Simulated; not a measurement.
Initial-state core-level shifts of neutral copernicium when its valence configuration changes from [Rn] 5f14 6d10 7s2. All-electron calculation, Dirac Kohn-Sham, LDA (Slater exchange, Perdew-Wang correlation), spin-unpolarised, spherical densities, finite nucleus; open shells fill j = l - 1/2 first; Fermi nuclear charge, rms radius 6.07 fm (estimated from 0.836 A^(1/3) + 0.57 fm). Program: a radial shooting solver on a logarithmic mesh with Libxc functionals. Shifts are changes of the shell-averaged eigenvalues in eV (positive: less bound); the change of the density at the nucleus, which sets a Mossbauer isomer shift, is in e/bohr^3, on a base of 3.482e+07.

valence	1s	3d	5s	6p	density at nucleus
5f13 6d10 7s2 7p1	-11.176	-12.773	-11.721	-5.723	+1591
5f14 6d10 7s1.5 7p0.5	-0.681	-0.668	-0.673	-0.663	-695
5f14 6d9 7s2 7p1	-2.834	-2.989	-2.961	-2.761	+506
5f13 6d8 7s2 7p3	-18.806	-20.730	-19.566	-12.967	+2730
5f14 6d10 7s1 7p1	-1.330	-1.306	-1.315	-1.295	-1409
5f13.5 6d10 7s1.5 7p1	-6.193	-6.968	-6.465	-3.483	+49
5f13 6d8 7p5	-23.874	-25.623	-24.465	-17.694	-1495
5f14 6d8 7s2 7p2	-5.669	-6.005	-5.937	-5.487	+1085
5f13 6d7 7s2 7p4	-23.371	-25.442	-24.195	-17.187	+3263

Timing: 10 timed runs behind this took 0.19 to 0.21 s of wall time each (median 0.2 s), on one thread (processor not recorded).
